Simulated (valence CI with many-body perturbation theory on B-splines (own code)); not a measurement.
Energy levels of Mt46+

Level of theory: configuration interaction combined with many-body perturbation theory (CI+MBPT): three valence electrons over a frozen Dirac-Fock core [Kr] 4d10 4f14, a basis of 11 s, 11 p, 10 d, 8 f, 5 g, 2 h functions for each j, with the one-electron correlation potential Σ1, the two-electron term Σ2, the three-electron term Σ3, Breit, model QED; selected CI, second order for the rest, scaled by the run's own slope (own B-spline code, finite nucleus).

No measured spectrum was set against this ion. As an estimate, large intervals hold to a few tenths of a per cent, small ones and those within an open d or f shell to about a per cent. The list stops below the first excitations out of the core. The start configuration was taken from a lighter ion of the sequence.

Levels 1 to 7 of 7, with energies above the lowest level, (5s^2 5p1/2) J=1/2. "Leading %" is the weight of the configuration and term that name the level; weights of strongly mixed levels are sums over their largest components and can fall short, so below about 35 % the name and the second component can differ from the true leading terms, or belong to a minority configuration. In the jj column 3d3/2^4 stands for four electrons in 3d with j = 3/2. Lifetimes count E1, E2, E3, M1 and M2 decay at the calculated energies, and are blank where another channel may lead or the interval is too uncertain; long ones can be off by a factor of two.

```
No.  Configuration  Term    J  E (cm⁻¹)  Leading %  Second component  Lifetime      g              Leading jj
  1         5s2 5p   2P°  1/2         0        100                              0.659      5s^2 5p1/2 (100 %)
  2         5s 5p2    4P  1/2    855670         49    32 % 5s 5p2 2S   16.3 ps  2.065      5s 5p1/2^2 (100 %)
  3         5s2 5p   2P°  3/2   1837300        100                     4.59 ns  1.329      5s^2 5p3/2 (100 %)
  4         5s 5p2    4P  3/2   2597000         88    10 % 5s 5p2 2D   22.9 ps  1.628  5s 5p1/2 5p3/2 (100 %)
  5         5s 5p2    2D  5/2   2657200         64    36 % 5s 5p2 4P   37.2 ps  1.338   5s 5p1/2 5p3/2 (99 %)
  6         5s 5p2    2D  3/2   2729300         58    38 % 5s 5p2 2P    429 fs  1.022   5s 5p1/2 5p3/2 (98 %)
  7         5s 5p2    2P  1/2   2734500         68    31 % 5s 5p2 4P    290 fs  1.296  5s 5p1/2 5p3/2 (100 %)
```

The ionisation energy to 5s2 1S_0 of the next ion comes out as 2099 eV. All 7 levels together are meant to be complete up to 2890400 cm⁻¹.

Timing: the run behind this needed 2.4 min (wall time) on one thread of Arm Neoverse N1. The host was shared with other jobs.
